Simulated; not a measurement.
Ionisation ladder of samarium, from Sm XXIII to Sm XLIV. Each ion is in the ground configuration listed by NIST, and IE = E(next ion) - E(this ion). Method: Dirac Kohn-Sham, PBE, spin-unpolarised, spherical densities, point nucleus; open shells are shared between the two j in proportion to 2j + 1; computed with a radial shooting solver on a logarithmic mesh with Libxc functionals.

species,configuration,E (hartree),"IE, Delta-SCF (eV)","IE, NIST (eV)",kind,error (eV)
Sm XXIII,[Kr] 4d4,-10229.3107,699.67,702,theory,-2.3
Sm XXIV,[Kr] 4d3,-10203.5982,739.06,742,theory,-2.9
Sm XXV,[Kr] 4d2,-10176.4382,779.05,782,theory,-3.0
Sm XXVI,[Kr] 4d1,-10147.8087,819.61,822,theory,-2.4
Sm XXVII,[Kr],-10117.6887,990.20,976,theory,+14.2
Sm XXVIII,[Ar] 3d10 4s2 4p5,-10081.2996,1032.2,1016,theory,+16.2
Sm XXIX,[Ar] 3d10 4s2 4p4,-10043.3663,1074.6,1060,theory,+14.6
Sm XXX,[Ar] 3d10 4s2 4p3,-10003.8771,1117.2,1103,theory,+14.2
Sm XXXI,[Ar] 3d10 4s2 4p2,-9962.8215,1160.0,1180,theory,-20.0
Sm XXXII,[Ar] 3d10 4s2 4p1,-9920.1911,1203.1,1226,theory,-22.9
Sm XXXIII,[Ar] 3d10 4s2,-9875.9790,1341.8,1332,theory,+9.8
Sm XXXIV,[Ar] 3d10 4s1,-9826.6678,1386.6,1381.6,semi-emp.,+5.0
Sm XXXV,[Ar] 3d10,-9775.7123,2383.1,2371,theory,+12.1
Sm XXXVI,[Ar] 3d9,-9688.1346,2484.0,2466,theory,+18.0
Sm XXXVII,[Ar] 3d8,-9596.8490,2586.4,2569,theory,+17.4
Sm XXXVIII,[Ar] 3d7,-9501.7999,2690.3,2676,theory,+14.3
Sm XXXIX,[Ar] 3d6,-9402.9326,2795.7,2782,theory,+13.7
Sm XL,[Ar] 3d5,-9300.1928,2902.5,2887,theory,+15.5
Sm XLI,[Ar] 3d4,-9193.5276,3010.8,3028,theory,-17.2
Sm XLII,[Ar] 3d3,-9082.8845,3120.4,3137,theory,-16.6
Sm XLIII,[Ar] 3d2,-8968.2125,3231.4,3253,theory,-21.6
Sm XLIV,[Ar] 3d1,-8849.4619,3343.7,3363,theory,-19.3

Reference values: NIST Atomic Spectra Database (exp. = measured, semi-emp. = semi-empirical, theory = theoretical value adopted there). The ionisation energy per charge of the ion left behind rises most, in proportion, at Sm XXXV ([Ar] 3d10), from 40.781 to 68.089 eV. Spin polarisation and multiplet splitting are left out, so open shells lie too high by an amount that depends on their filling. Sharing an open shell by 2j + 1 raises it above the true ground level by a part of the spin-orbit splitting, which enters the differences from NIST.

Beside tabulated values, note that spin-unpolarised runs miss the spin-polarisation part of the exchange energy of open shells.

Cost: 23 timed runs behind this took 0.07 to 0.14 s of wall time each (median 0.11 s), on one thread (processor not recorded).
